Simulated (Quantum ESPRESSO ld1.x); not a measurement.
Input file for ld1.x (Quantum ESPRESSO 7.5):

```
 &input
    zed=84.0,
    iswitch=1,
    rel=2,
    dft='BLYP',
    config='[Xe] 4f14 5d1',
    rel_dist='average',
    verbosity='high',
    lsmall=.true.,
    prefix='ld1',
    max_out_wfc=37,
    file_charge='ld1.rho',
 /
```

Command: `OMP_NUM_THREADS=1 ld1.x < ld1.in > ld1.out`

Output:

```
     Program LD1 v.7.5 starts

     --------------------------- All-electron run ----------------------------

     dirac relativistic calculation

     atomic number is 84.00
     dft =BLYP   lsd =0 sic =0 latt =0  beta=0.20 tr2=1.0E-14
     Exchange-correlation= BLYP
                           (   1   3   1   3   0   0   0)
     mesh =2131 r(mesh) = 100.40211 a.u. xmin = -8.00 dx = 0.00800
     1 Ry =  13.60569312 eV, c = 137.03599908

     n l j   nl                  e(Ry)          e(Ha)          e(eV)
     Spin orbit split results
     1 0 0.5 1S 1( 2.00)   -6866.669811545   -3433.334905773 -93425.8022328
     2 0 0.5 2S 1( 2.00)   -1256.381713675    -628.190856838 -17093.9440416
     2 1 0.5 2P 1( 2.00)   -1208.398852475    -604.199426238 -16441.1039570
     2 1 1.5 2P 1( 4.00)   -1027.742597294    -513.871298647 -13983.1503882
     3 0 0.5 3S 1( 2.00)    -321.342300142    -160.671150071  -4372.0847232
     3 1 0.5 3P 1( 2.00)    -299.690122286    -149.845061143  -4077.4918358
     3 1 1.5 3P 1( 4.00)    -259.065024266    -129.532512133  -3524.7592191
     4 0 0.5 4S 1( 2.00)     -91.144001697     -45.572000848  -1240.0773171
     4 1 0.5 4P 1( 2.00)     -81.683027132     -40.841513566  -1111.3542005
     4 1 1.5 4P 1( 4.00)     -71.552146323     -35.776073161   -973.5165452
     3 2 1.5 3D 1( 4.00)    -223.812140010    -111.906070005  -3045.1192942
     3 2 2.5 3D 1( 6.00)    -215.229118501    -107.614559250  -2928.3413375
     5 0 0.5 5S 1( 2.00)     -32.869882389     -16.434941195   -447.2175328
     5 1 0.5 5P 1( 2.00)     -29.334065111     -14.667032555   -399.1102879
     5 1 1.5 5P 1( 4.00)     -26.945926812     -13.472963406   -366.6180111
     4 2 1.5 4D 1( 4.00)     -56.209717611     -28.104858805   -764.7721683
     4 2 2.5 4D 1( 6.00)     -54.310708321     -27.155354161   -738.9348307
     4 3 2.5 4F 1( 6.00)     -34.316897589     -17.158448794   -466.9051775
     4 3 3.5 4F 1( 8.00)     -33.865205247     -16.932602623   -460.7595901
     5 2 1.5 5D 1( 0.40)     -21.534527384     -10.767263692   -292.9921711
     5 2 2.5 5D 1( 0.60)     -21.133461511     -10.566730755   -287.5353919
     Averaged results
     1 0     1S 1( 2.00)   -6866.669811545   -3433.334905773 -93425.8022328
     2 0     2S 1( 2.00)   -1256.381713675    -628.190856838 -17093.9440416
     2 1     2P 1( 6.00)   -1087.961349021    -543.980674510 -14802.4682445
     3 0     3S 1( 2.00)    -321.342300142    -160.671150071  -4372.0847232
     3 1     3P 1( 6.00)    -272.606723606    -136.303361803  -3709.0034247
     4 0     4S 1( 2.00)     -91.144001697     -45.572000848  -1240.0773171
     4 1     4P 1( 6.00)     -74.929106592     -37.464553296  -1019.4624303
     3 2     3D 1(10.00)    -218.662327104    -109.331163552  -2975.0525201
     5 0     5S 1( 2.00)     -32.869882389     -16.434941195   -447.2175328
     5 1     5P 1( 6.00)     -27.741972911     -13.870986456   -377.4487701
     4 2     4D 1(10.00)     -55.070312037     -27.535156019   -749.2697658
     4 3     4F 1(14.00)     -34.058787679     -17.029393840   -463.3934133
     5 2     5D 1( 1.00)     -21.293887860     -10.646943930   -289.7181036

     final scf error:  4.1E-15 reached in  23 iterations

     Etot =  -44354.946477 Ry,  -22177.473238 Ha, -603479.790249 eV

     Ekin =   52165.322186 Ry,   26082.661093 Ha,  709745.365329 eV
     Encl = -111172.035403 Ry,  -55586.017701 Ha,-1512572.597547 eV
     Eh   =   15446.183449 Ry,    7723.091724 Ha,  210156.031927 eV
     Exc  =    -794.416709 Ry,    -397.208355 Ha,  -10808.589958 eV

     normalization and overlap integrals

     s(1S/1S) =  1.000000  <r> =   0.0155  <r2> =    0.0003  r(max) =   0.0094
     LC norm =  0.89654406 + SC norm =  0.10345594 =  1.00000000
     s(1S/2S) = -0.000000
     s(1S/3S) = -0.000000
     s(1S/4S) =  0.000000
     s(1S/5S) =  0.000000
     s(2S/2S) =  1.000000  <r> =   0.0646  <r2> =    0.0050  r(max) =   0.0553
     LC norm =  0.97603932 + SC norm =  0.02396068 =  1.00000000
     s(2S/3S) =  0.000000
     s(2S/4S) =  0.000000
     s(2S/5S) =  0.000000
     s(2P/2P) =  1.000000  <r> =   0.0529  <r2> =    0.0035  r(max) =   0.0408
     LC norm =  0.97594866 + SC norm =  0.02405134 =  1.00000000
     s(2P/3P) =  0.000000
     s(2P/4P) =  0.000000
     s(2P/5P) =  0.000000
     s(2P/2P) =  1.000000  <r> =   0.0621  <r2> =    0.0047  r(max) =   0.0483
     LC norm =  0.97900037 + SC norm =  0.02099963 =  1.00000000
     s(2P/3P) =  0.000000
     s(2P/4P) =  0.000000
     s(2P/5P) =  0.000000
     s(3S/3S) =  1.000000  <r> =   0.1680  <r2> =    0.0324  r(max) =   0.1565
     LC norm =  0.99189902 + SC norm =  0.00810098 =  1.00000000
     s(3S/4S) =  0.000000
     s(3S/5S) =  0.000000
     s(3P/3P) =  1.000000  <r> =   0.1586  <r2> =    0.0294  r(max) =   0.1456
     LC norm =  0.99195277 + SC norm =  0.00804723 =  1.00000000
     s(3P/4P) =  0.000000
     s(3P/5P) =  0.000000
     s(3P/3P) =  1.000000  <r> =   0.1753  <r2> =    0.0357  r(max) =   0.1616
     LC norm =  0.99284315 + SC norm =  0.00715685 =  1.00000000
     s(3P/4P) =  0.000000
     s(3P/5P) =  0.000000
     s(4S/4S) =  1.000000  <r> =   0.3692  <r2> =    0.1539  r(max) =   0.3483
     LC norm =  0.99716834 + SC norm =  0.00283166 =  1.00000000
     s(4S/5S) =  0.000000
     s(4P/4P) =  1.000000  <r> =   0.3695  <r2> =    0.1555  r(max) =   0.3455
     LC norm =  0.99726556 + SC norm =  0.00273444 =  1.00000000
     s(4P/5P) =  0.000000
     s(4P/4P) =  1.000000  <r> =   0.4040  <r2> =    0.1854  r(max) =   0.3773
     LC norm =  0.99760708 + SC norm =  0.00239292 =  1.00000000
     s(4P/5P) =  0.000000
     s(3D/3D) =  1.000000  <r> =   0.1520  <r2> =    0.0271  r(max) =   0.1251
     LC norm =  0.99295214 + SC norm =  0.00704786 =  1.00000000
     s(3D/4D) =  0.000000
     s(3D/5D) =  0.000000
     s(3D/3D) =  1.000000  <r> =   0.1570  <r2> =    0.0288  r(max) =   0.1291
     LC norm =  0.99318663 + SC norm =  0.00681337 =  1.00000000
     s(3D/4D) = -0.000000
     s(3D/5D) = -0.000000
     s(5S/5S) =  1.000000  <r> =   0.7744  <r2> =    0.6683  r(max) =   0.7387
     LC norm =  0.99911629 + SC norm =  0.00088371 =  1.00000000
     s(5P/5P) =  1.000000  <r> =   0.8074  <r2> =    0.7287  r(max) =   0.7628
     LC norm =  0.99918634 + SC norm =  0.00081366 =  1.00000000
     s(5P/5P) =  1.000000  <r> =   0.8709  <r2> =    0.8467  r(max) =   0.8263
     LC norm =  0.99927498 + SC norm =  0.00072502 =  1.00000000
     s(4D/4D) =  1.000000  <r> =   0.4058  <r2> =    0.1900  r(max) =   0.3683
     LC norm =  0.99780636 + SC norm =  0.00219364 =  1.00000000
     s(4D/5D) =  0.000000
     s(4D/4D) =  1.000000  <r> =   0.4166  <r2> =    0.1999  r(max) =   0.3773
     LC norm =  0.99789251 + SC norm =  0.00210749 =  1.00000000
     s(4D/5D) = -0.000000
     s(4F/4F) =  1.000000  <r> =   0.4190  <r2> =    0.2075  r(max) =   0.3319
     LC norm =  0.99823348 + SC norm =  0.00176652 =  1.00000000
     s(4F/4F) =  1.000000  <r> =   0.4245  <r2> =    0.2128  r(max) =   0.3346
     LC norm =  0.99826788 + SC norm =  0.00173212 =  1.00000000
     s(5D/5D) =  1.000000  <r> =   0.9582  <r2> =    1.0311  r(max) =   0.9023
     LC norm =  0.99939854 + SC norm =  0.00060146 =  1.00000000
     s(5D/5D) =  1.000000  <r> =   0.9770  <r2> =    1.0718  r(max) =   0.9168
     LC norm =  0.99941580 + SC norm =  0.00058420 =  1.00000000

     LC charge = 68.40960474 + SC charge =  0.59039526 = 69.00000000

     ------------------------ End of All-electron run ------------------------
```

Run on one thread of a shared host, so times are rough (Intel(R) Xeon(R) Processor @ 2.60GHz): 0.48 s of CPU time, 1.2 s wall, 23 iterations on 2131 mesh points.
